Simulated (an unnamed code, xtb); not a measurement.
Stretching the Si1–I2 bond in H3ISi (SMILES [SiH3]I) (multiplicity 1 held, fragments rigid). Energies count from the point at 2.459 Å.
Geometry at that point (charge 0, multiplicity 1):
```xyz
5

Si    -1.8413     0.0490     0.0181
I      0.6169    -0.0164    -0.0060
H     -2.2729     1.4257    -0.2930
H     -2.3038    -0.3479     1.3622
H     -2.3415    -0.8938    -1.0014
```

```
level                                   energy at R = 7.869 Å (kcal/mol)  cost
--------------------------------------  --------------------------------  ----
GFN2-xTB                                                           75.09     -
R-HF/def2-SVP                                                     140.60     -
U-HF/def2-SVP                                                      54.72     -
R-MP2/def2-SVP                                                     82.06     -
U-MP2/def2-SVP                                                     73.45     -
R-SCS-MP2/def2-SVP                                                 70.29     -
U-SCS-MP2/def2-SVP                                                 72.11     -
R-CCSD/def2-SVP                                                    87.20     -
U-CCSD/def2-SVP                                                    69.95     -
R-CCSD(T)/def2-SVP                                                 35.61     -
U-CCSD(T)/def2-SVP                                                 71.25     -
R-CCSDT/def2-SVP                                                   72.11     -
R-CCSDT(Q)/def2-SVP                                                68.98     -
CASSCF(6,4)/def2-SVP                                               64.64     -
SC-NEVPT2 on CASSCF(6,4)/def2-SVP                                  72.75    ×3
FIC-NEVPT4(SD) on CASSCF(6,4)/def2-SVP                             71.02    ×1
FIC-MRCISD on CASSCF(6,4)/def2-SVP                                 70.27     -
FIC-MRCISD+Q on CASSCF(6,4)/def2-SVP                               71.01    ×1
```

The rows run from 35.61 (R-CCSD(T)/def2-SVP) to 140.60 kcal/mol (R-HF/def2-SVP). In def2-SVP the value moves R-HF 140.60, R-MP2 82.06, R-CCSD 87.20, R-CCSD(T) 35.61, a shift of -104.99 from R-HF to R-CCSD(T). At this distance restricted coupled cluster breaks down: R-CCSD ends too high and R-CCSD(T) has turned over to far too low a value (FIC-MRCISD+Q gives 71.01 kcal/mol), so both numbers show a failure of the method and not the bond's true energy.

R- and RO- levels are restricted; in cc, def2 and unpolarised 6-31G sets they are followed outwards from rest. U- levels take the lowest unrestricted solution at each point, which mixes spins at long bonds. Active spaces are followed from a long bond inwards. Levels need not reach the same state.

Frozen-core correlation. Filled d and f shells under p-block atoms count as core.

Doubts at one or more of the structures used: a restricted determinant that unrestricted orbitals would lower (R-HF/def2-SVP, R-MP2/def2-SVP, R-SCS-MP2/def2-SVP, R-CCSD/def2-SVP, R-CCSD(T)/def2-SVP, R-CCSDT/def2-SVP, R-CCSDT(Q)/def2-SVP); a spin-contaminated determinant (U-HF/def2-SVP, U-MP2/def2-SVP, U-SCS-MP2/def2-SVP, U-CCSD/def2-SVP, U-CCSD(T)/def2-SVP); other coupled-cluster roots lie near (R-CCSD/def2-SVP, R-CCSD(T)/def2-SVP, R-CCSDT/def2-SVP, R-CCSDT(Q)/def2-SVP); T1 above 0.05 (R-CCSD/def2-SVP, R-CCSD(T)/def2-SVP, R-CCSDT/def2-SVP, R-CCSDT(Q)/def2-SVP); active orbitals that take no part (CASSCF(6,4)/def2-SVP, SC-NEVPT2 on CASSCF(6,4)/def2-SVP, FIC-NEVPT4(SD) on CASSCF(6,4)/def2-SVP, FIC-MRCISD on CASSCF(6,4)/def2-SVP, FIC-MRCISD+Q on CASSCF(6,4)/def2-SVP).

Run with the unnamed code (Gaussian basis) for Hartree–Fock, density functionals and correlated methods; xtb for the GFN methods. Values without a source in brackets are computed. In def2 rows elements past Kr take small-core potentials, without spin–orbit coupling. The GFN methods have no spin term and hold the electronic entropy of 300 K.

Costs are rough ratios of core time to FIC-NEVPT4(SD) on CASSCF(6,4)/def2-SVP (about 2.9 s over the structures, on one shared machine); a dash marks a level with no comparable run of its own. Runs this short do not rank the methods by cost: SC-NEVPT2 is by construction less work than FIC-NEVPT4(SD) or FIC-MRCISD+Q.

The unnamed code is a quantum-chemistry and plane-wave program.
